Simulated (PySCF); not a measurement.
**³³S chemical shifts**

One computed conformer, isolated molecule, one averaged value for each set of equivalent atoms, relativity neglected. Shielding tensors at PBE0/pcSseg-1 (GIAO); geometry from GFN2-xTB; PySCF 2.14.

Shieldings were converted by a linear fit to measured shifts: ³³S: δ = 158.28 − 0.937σ (rms 33.3 ppm, 20 shifts vs sulfate, solution or neat liquid). A few per cent of atoms miss by over 2 rms, more outside the fitted compound classes.

Question: Give the ³³S shifts of `CSC[Si](C)(C)CF`, `C[Si@H](F)C(C)(C)CS`, `CCCS[Si@H](C)CF`, `CSC(C)(C)[SiH2]CF`, `CSC[SiH2]C(C)(C)F`, `CS[Si](C)(C)CCF`, `CS[Si@@H](F)C(C)(C)C`.

Answer: 
| compound | environment | δ (ppm) |
| --- | --- | --- |
| CSC[Si](C)(C)CF | sulfide sulfur | -391 |
| C[Si@H](F)C(C)(C)CS | thiol sulfur | -468 |
| CCCS[Si@H](C)CF | sulfur bonded to C, Si | -451 |
| CSC(C)(C)[SiH2]CF | sulfide sulfur | -263 |
| CSC[SiH2]C(C)(C)F | sulfide sulfur | -371 |
| CS[Si](C)(C)CCF | sulfur bonded to C, Si | -463 |
| CS[Si@@H](F)C(C)(C)C | sulfur bonded to C, Si | -468 |

Question: Order these by ³³S shift, lowest first.
A. CCS[C@@](C)(F)[SiH2]C
B. CCS[SiH2][C@H](F)CC
C. CCSC[C@H](C)[SiH2]F
D. C[SiH2][C@@H](CF)CSC
E. C[SiH2]C[C@@H](C)SCF

Answer: B (-463 ppm, sulfur bonded to C, Si), D (-368 ppm, sulfide sulfur), C (-324 ppm, sulfide sulfur), A (-236 ppm, sulfide sulfur), E (-193 ppm, sulfide sulfur).

Run times: 12 timed runs behind this (PBE0/pcSseg-1 NMR shielding; inputs of 21 atoms) took 75 to 96 s of wall time each (median 91 s), on one thread of Arm Neoverse N1. The hosts were shared, so the times are rough.
